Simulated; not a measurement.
Reactions of `B[Si](O)(F)OC`.

Program: an electronic-structure code. Geometries: PBE0-D4/def2-TZVP. ΔE: electronic, gas phase. CBS: MP2 limit from def2 TZ/QZ plus the TZ coupled-cluster correction, frozen cores. This one scheme is used for every species. DFT in def2-TZVPP. No spin–orbit coupling; open shells (•) take unrestricted orbitals. For As outer-core shells are correlated without core-valence functions, which leaves a few kJ/mol of doubt a bond. Scalar relativity is left out up to krypton. One conformer a species, not always the lowest.

| reaction | r2SCAN-D4 (kJ/mol) | CCSD(T)/CBS(def2) (kJ/mol) |
| --- | --- | --- |
| `B[Si](O)(F)OC` → `[CH2]` (triplet) + `B[Si](O)(O)F` | 359 | 379 |
| `B[Si](O)(F)OC` + H₂ → `B[SiH](O)OC` + H–F | 153 | 144 |
| `B[Si](O)(F)OC` → `[BH2]`• + `CO[Si](O)F`• | 368 | 400 |
| `B[Si](O)(F)OC` + NH₃ → `BN` + `CO[SiH](O)F` | -178 | -174 |
| `B[Si](O)(F)OC` + CH₄ → `CO[Si](C)(O)F` + BH₃ | -27 | -29 |
| `B[Si](O)(F)OC` + `C[AsH]C` → `CC[AsH]C` + `B[Si](O)(O)F` | -48 | -53 |
| `B[Si](O)(F)OC` → `B[SiH](O)F` + `C=O` | 238 | 232 |

Largest T1 diagnostic: 0.015, for `C=O`.

Wall times of runs on species here: PBE0-D4/def2-TZVP relaxation (18 runs), 0.15 s to 2.7 min each. They ran on 2 to 4 threads of various AMD EPYC, Arm Neoverse and Intel Xeon processors (where recorded), plus one NVIDIA H100 GPU for one of the runs. Some shared hosts and GPUs; development build.
